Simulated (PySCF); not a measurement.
# Structure elucidation problem

An unknown has the formula C5H2F4O2. Its calculated NMR data are:

¹H NMR (300 MHz, computed): δ 5.75 (m, 1H), 5.74 (m, 1H).

¹³C{¹H} NMR (computed): δ 164.6 (C), 136.7 (CH), 132.4 (CH), 129.3 (C), 116.6 (C).

Theoretical values (PySCF): shieldings: GIAO PBE0/pcSseg-1, structure optimised with GFN2-xTB. No solvent model, equivalent nuclei averaged, relativity neglected, a single conformation.

Referencing at the same level of theory: ¹H and ¹³C against TMS.

Which of these isomers gave the spectra?
A. FC1=C(C(F)(F)F)OC=CO1
B. O=C1O[C@@H](C(F)(F)F)C=C1F
C. FC1=COC=C(C(F)(F)F)O1

Answers

A. 

1. The formula gives 3 degrees of unsaturation (1 ring in the answer).
2. 5 carbon signals for 5 carbons: no two carbons are equivalent.
3. Carbon types of the structure: 3 × C, 2 × CH, which accounts for all hydrogens.
4. δC 164.6, 136.7, 132.4, 116.6: alkene carbon bearing oxygen.
5. δC 129.3: CF3 carbon; 3 electronegative neighbours deshield it.
6. δH 5.75, 5.74: hydrogen on an alkene carbon bearing oxygen; olefinic region.

The others: O=C1O[C@@H](C(F)(F)F)C=C1F has carbons computed at 166.1, 165.1, 131.1, 126.9, 77.3; FC1=COC=C(C(F)(F)F)O1 has carbons computed at 167.0, 138.7, 135.7, 128.7, 113.5.

Splittings by ¹⁹F in the carbon and heteronuclear signals aren't shown, as no couplings were computed. Shifts are as computed. Against solution values, carbons near 30 ppm lie about +3 ppm off and those near 130 ppm about +5 ppm. Of 1211 compounds with measured shifts, 218 miss one by over three times the rms of a fit or turn the order of signals round; such compounds aren't used in these exercises. No couplings were computed; multiplicities are counted from neighbouring protons, with m where these are inequivalent, close in shift, in a saturated or five-membered ring or joined by F or P, and br s for small geminal =CH2 splittings.

Cost: 3 timed runs behind this (PBE0/pcSseg-1 NMR shielding; inputs of 13 atoms) needed 30 to 54 s of wall time each, on one thread of various Arm Neoverse processors. The hosts were shared with other jobs.
